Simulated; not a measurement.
Values are calculated unless marked as measured or tabulated.
Question: The nobelium ion No7+ is in [Rn] 5f9. Level of theory: scalar-relativistic Kohn-Sham, BLYP, spin-polarised, spherical densities, finite nucleus; Fermi nuclear charge, rms radius of each element as measured or else 0.836 A^(1/3) + 0.57 fm (a radial shooting solver on a logarithmic mesh with Libxc functionals). Open shells are filled with parallel spins first. One electron is removed from 5d, 6p, 6s, 5f in turn, with full relaxation. Which removal costs least, and what does each cost?

Answer: 5f 121.12 eV; 6p 125.72 eV; 6s 172.18 eV; 5d 269.03 eV. The 5f electron leaves first.

Time and hardware: 5 timed runs behind this took 0.42 to 0.43 s of wall time each (median 0.43 s), on one thread (processor not recorded).
